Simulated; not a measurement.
Spin states of CrH, started linear. Each multiplicity (2, 4, 6, 8) was relaxed separately from this start (or a copy with other small noise):

```xyz
2

Cr    -0.0090    -0.0013    -0.8751
H      0.0090     0.0013     0.8751
```

Charge 0. Energies are electronic, without zero-point terms. Only these multiplicities were tried. The multiplicity alone is fixed; the spatial state is the one that the search reached.

Results with PBE/def2-TZVP (unrestricted):

```tsv
state	ΔE (kcal/mol)	<S²>	point group	bonding	Hessian
doublet	51.6	2.75	C∞v	same bonds	minimum
quartet	32.6	4.73	C∞v	same bonds	minimum
sextet	0.0	8.80	C∞v	same bonds	minimum
octet	51.7	15.75	C∞v	separated Cr + H (closest contact Cr···H 5.3 Å)	shallow minimum of a very loose contact (lowest mode 36 cm⁻¹)
```

- doublet: Bonds (Å): Cr1–H2 1.622.
- quartet: Distances (Å): Cr1–H2 1.620.
- sextet: Distances (Å): Cr1–H2 1.651.
- octet: Shortest distance (Å): Cr1···H2 5.28.

doublet: <S²> is 2.75 against 0.75 for a pure state, so the energy is that of a mixture of spin states.
quartet: <S²> is 4.73 against 3.75 for a pure state, so the energy is that of a mixture of spin states.
octet: Which piece holds the spin is not read from the run.
octet: Distances between the pieces and their soft modes are only loosely converged.
